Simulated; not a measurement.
Stepwise reaction of `CN([SiH2]Cl)[SiH2]Cl` with water, as a gas-phase model of exchange steps in deposition or etching. ΔE in kJ/mol.

Computed with an electronic-structure code on PBE0-D4/def2-TZVP structures; ΔE is electronic, products minus reactants. CCSD(T)/CBS adds triple-zeta CCSD(T) − MP2 to the extrapolated MP2 energy (def2 sets, frozen cores). This one scheme is used for every species. DFT in def2-TZVPP. B3LYP here is the variant with VWN-RPA as its local correlation; programs differ in this. One conformer a species, not always the lowest.

```
step                                                    reaction  PBE-D4  B3LYP-D4  ωB97M-V  CCSD(T)/CBS
   1  `CN([SiH2]Cl)[SiH2]Cl` + H₂O → `CN([SiH2]O)[SiH2]Cl` + HCl    12.2       5.5      6.5         10.2
   2    `CN([SiH2]O)[SiH2]Cl` + H₂O → `CN([SiH2]O)[SiH2]O` + HCl     9.6       3.1      3.8          6.1
```

**Question.** By hand: ΔE of the 2 steps together at CCSD(T)/CBS.

**Answer.** (10.2) + (6.1) = 16.3 kJ/mol, or 8.1 kJ/mol a step.

In ΔE the steps differ by no more than 4.1 kJ/mol. All are uphill at CCSD(T)/CBS. PBE-D4 differs from CCSD(T)/CBS by 2.0 to 3.5 kJ/mol a step. Isolated molecules leave out the surface, adducts and barriers. Largest T1 diagnostic: 0.011.

Wall-clock times of runs on species here (2 to 15 atoms): B97M-V/def2-TZVPP single point (2 runs), 0.55 to 0.7 s each on 2 threads; PBE0-D4/def2-TZVP relaxation (5 runs), 0.65 to 87 s each on 2 threads, plus one NVIDIA H100 GPU for 3 of the runs. The processor was AMD EPYC 7R13 (where recorded). Some hosts and some GPUs were shared, so the times are rough. The program was a development build.
